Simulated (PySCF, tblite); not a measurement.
Isomers of C5H7FSi. Computed with GFN2-xTB (tblite): harmonic, unscaled wavenumbers at the GFN2-xTB geometry, gas phase. Against measured fundamentals such values can be off by several per cent, at times by over 20. Modes of hydrogen on silicon can be 10 to 20 % off. One conformer each.

Electronic energies: PBE0/pcSseg-1 single points on the GFN2-xTB geometries (PySCF, gas phase).

```tsv
SMILES	electronic energy, lowest = 0 (kJ/mol)
FCC1=CC=C[SiH2]1	0.0
C#C[C@@H]1C[SiH2][C@@H]1F	167.0
C#CC[Si@@H]1C[C@H]1F	190.5
```

Question: How do GFN2-xTB zero-point energies change the relative energies?

Answer: 
| SMILES | ZPE (kJ/mol) | of it from modes above 1550 cm⁻¹ | electronic (kJ/mol) | with ZPE, lowest = 0 (kJ/mol) | lowest mode (cm⁻¹) | rings |
| --- | --- | --- | --- | --- | --- | --- |
| FCC1=CC=C[SiH2]1 | 259.7 | 136.2 | 0.0 | 0.0 | 19 | 1 |
| C#C[C@@H]1C[SiH2][C@@H]1F | 257.0 | 132.5 | 167.0 | 164.3 | 46 | 1 |
| C#CC[Si@@H]1C[C@H]1F | 259.3 | 138.3 | 190.5 | 190.1 | 39 | 1 |

The zero-point energies span 2.7 kJ/mol, from `C#C[C@@H]1C[SiH2][C@@H]1F` to `FCC1=CC=C[SiH2]1`. The order is unchanged.

Question: And how do the electronic energies of GFN2-xTB itself compare?

Answer: `FCC1=CC=C[SiH2]1` 0.0; `C#C[C@@H]1C[SiH2][C@@H]1F` 102.4; `C#CC[Si@@H]1C[C@H]1F` 202.3 kJ/mol, lowest = 0. Against the energies above, taken from the same isomer `FCC1=CC=C[SiH2]1`, the largest difference is 64.6 kJ/mol.

Wall-clock times with 14 atoms in the input: PBE0/pcSseg-1 NMR shielding in PySCF (3 runs), 21 to 33 s each. They ran on one thread of Arm Neoverse N1 or Arm Neoverse V1. The hosts were shared with other jobs, which can slow a run.
